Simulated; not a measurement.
```yaml
crystal:
  periodic: [false, false, false]
  atoms:
    - {symbol: Cl, position_ang: [-2.419755, -3.319935, -0.410408]}
    - {symbol: Cl, position_ang: [-1.283182, 2.822156, -1.895947]}
    - {symbol: Mg, position_ang: [-2.363579, -0.937914, -0.025917]}
    - {symbol: Mg, position_ang: [-2.509734, 2.443918, 0.763450]}
    - {symbol: Mg, position_ang: [-0.033408, -3.335188, -0.536120]}
    - {symbol: Mg, position_ang: [2.894260, -2.992528, 0.934953]}
    - {symbol: Mg, position_ang: [0.417780, 3.612150, -0.006674]}
    - {symbol: Mg, position_ang: [2.192841, 0.288317, 0.571163]}
    - {symbol: Mg, position_ang: [0.356012, 1.133588, -1.871932]}
    - {symbol: S, position_ang: [-3.944223, 0.657058, 0.421796]}
    - {symbol: S, position_ang: [1.779091, -4.698433, -0.157248]}
    - {symbol: S, position_ang: [0.093843, -0.836468, -0.534351]}
    - {symbol: S, position_ang: [2.219015, 2.257521, -0.883292]}
    - {symbol: S, position_ang: [-1.003826, 3.917226, 1.768497]}
    - {symbol: S, position_ang: [3.604845, -1.011467, 1.862030]}
basis:
  gaussian: {orbitals: def2-TZVP, initial_orbitals: start.molden}
hamiltonian: {xc: pbe0, dispersion: d4}
scf: {omitted_lower_state_checks: [starts]}
output: {orbitals: {seedname: orbitals}}
```

The file start.molden holds the orbitals of an earlier run on this structure, at another level or in another basis.

```sh
$ dft run in.yaml --threads 4 --pin off --events-out ev --progress --plain --max-ram 6963MiB
```

Does this run fit into the memory that it is given?

No. It has 520 basis functions, and the program plans for 8 GiB where 7 GiB are given.

The PBE0-D4/def2-TZVP single point behind this (15 atoms in its input) lasted 29 s of wall time on 4 threads of Arm Neoverse N1. The host was shared, and the program was a development build.
